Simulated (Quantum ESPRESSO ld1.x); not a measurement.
The numbers below are computed, except where a source is named.
The francium ion Fr84+, 3 electrons, occupied as [He] 2s1. Level of theory: non-relativistic Kohn-Sham, LDA (Slater exchange, VWN5 correlation), spin-unpolarised, spherical densities, point nucleus; relativity is left out, which matters for an element this heavy; without spin polarisation the odd electron is poorly described (ld1.x of Quantum ESPRESSO 7.5).

Normalised radial functions P(r) = r R(r), r in bohr:

| r | 2s |
|---|---|
| 0.0006401 | 0.3415 |
| 0.0007944 | 0.4181 |
| 0.0009859 | 0.5102 |
| 0.001224 | 0.6199 |
| 0.001519 | 0.7493 |
| 0.001885 | 0.8997 |
| 0.002339 | 1.0713 |
| 0.00288 | 1.2546 |
| 0.003575 | 1.4588 |
| 0.004436 | 1.6669 |
| 0.005506 | 1.8616 |
| 0.006834 | 2.0165 |
| 0.008481 | 2.0942 |
| 0.01053 | 2.0466 |
| 0.01296 | 1.8301 |
| 0.01608 | 1.3757 |
| 0.01996 | 0.6518 |
| 0.02478 | -0.3334 |
| 0.03075 | -1.4992 |
| 0.03816 | -2.6727 |
| 0.04736 | -3.6039 |
| 0.05831 | -4.0289 |
| 0.07237 | -3.8325 |
| 0.08982 | -3.0529 |
| 0.1115 | -1.9880 |
| 0.1384 | -1.0202 |
| 0.1717 | -0.3927 |
| 0.2131 | -0.1064 |
| 0.2624 | -0.0202 |
| 0.3257 | -0.0021 |
| 0.4042 | -0.0001 |
| 0.5016 | 0.0000 |

2s: eigenvalue -24631 eV, 1 radial node at r = 0.0232 bohr, <r> = 0.0700 bohr, 90 % of the charge inside 0.107 bohr.

Cost: the calculation behind this needed 0.81 s on one thread (processor not recorded).
